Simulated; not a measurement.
Reactions of `C=C1O[SiH2]O1`.

Calculated with an electronic-structure code (gas phase, PBE0-D4/def2-TZVP geometries, no zero-point term in ΔE). CBS: MP2 limit from def2 TZ/QZ plus the TZ coupled-cluster correction, frozen cores. This one scheme is used for every species, atoms too. Functionals use def2-TZVPP. No spin–orbit coupling; open shells (•) take unrestricted orbitals. Spin–orbit coupling would lower the free atoms: a little for C, O, Si. One conformer a species, not always the lowest.

| reaction | CCSD(T)/CBS(def2) (kcal/mol) |
| --- | --- |
| `C=C1O[SiH2]O1` → `O=C1OC1[SiH3]` | 55.1 |
| `C=C1O[SiH2]O1` → `O=C1CO[SiH2]1` | 26.4 |
| `C=C1O[SiH2]O1` → 2 C• + 4 H• + 2 O• + Si• | ? |
| `C=C1O[SiH2]O1` → `O=C1C[SiH]1O` | 31.0 |

**Question.** Fill in the missing values. (Estimate.)

**Answer.** Computed: `C=C1O[SiH2]O1` → 2 C• + 4 H• + 2 O• + Si•: +888.1 kcal/mol.

Largest T1 diagnostic: 0.016, for `O=C1OC1[SiH3]`.

Wall-clock times of runs on species here: PBE0-D4/def2-TZVP vibrational analysis (4 runs), 2.9 to 3.1 min each. They ran on 2 threads of Arm Neoverse V1 or Arm Neoverse V2. Shared hosts; development build.
